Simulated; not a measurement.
Species: Yb V. Configuration: [Xe] 4f12. All-electron calculation, scalar-relativistic Kohn-Sham, PBE, spin-polarised, spherical densities, point nucleus; open shells are filled with parallel spins first (spin-orbit coupling, left out, can overturn this in heavy ions). Program: a radial shooting solver on a logarithmic mesh with Libxc functionals.

Local quantities along the radius. ELF = 1/(1 + alpha^2) is the electron localisation function; alpha = (tau - tau_W)/tau_unif compares the Pauli kinetic energy density with that of the uniform gas (summed over spins). tau is taken from the large components.

| r (bohr) | ELF | alpha |
|---|---|---|
| 0.001429 | 0.999 | 0.02514 |
| 0.00189 | 0.999 | 0.02743 |
| 0.002481 | 0.999 | 0.03101 |
| 0.003283 | 0.999 | 0.03691 |
| 0.004343 | 0.998 | 0.04668 |
| 0.005701 | 0.996 | 0.06307 |
| 0.007543 | 0.991 | 0.09434 |
| 0.009901 | 0.976 | 0.1555 |
| 0.0131 | 0.921 | 0.2938 |
| 0.0172 | 0.739 | 0.5941 |
| 0.02275 | 0.435 | 1.139 |
| 0.02986 | 0.331 | 1.420 |
| 0.03951 | 0.501 | 0.9978 |
| 0.05186 | 0.712 | 0.6360 |
| 0.06862 | 0.709 | 0.6411 |
| 0.09007 | 0.452 | 1.101 |
| 0.1192 | 0.369 | 1.309 |
| 0.1577 | 0.652 | 0.7307 |
| 0.207 | 0.706 | 0.6447 |
| 0.2739 | 0.320 | 1.459 |
| 0.3595 | 0.386 | 1.262 |
| 0.4756 | 0.708 | 0.6419 |
| 0.6243 | 0.605 | 0.8073 |
| 0.826 | 0.351 | 1.361 |
| 1.084 | 0.457 | 1.090 |
| 1.435 | 0.626 | 0.7727 |
| 1.883 | 0.473 | 1.056 |
| 2.491 | 0.109 | 2.853 |
| 3.27 | 0.005 | 14.75 |
| 4.327 | 0.000 | 193.7 |

On this mesh the ELF has minima near r = 0.030, 0.10, 0.31, 0.83 bohr, which separate the shells, and maxima near 0.060 (0.74), 0.18 (0.73), 0.48 (0.71), 1.4 (0.63).

Run time: the calculation behind this took 0.27 s of wall time on one thread of Arm Neoverse V2. The host was shared with other jobs, which can slow a run.
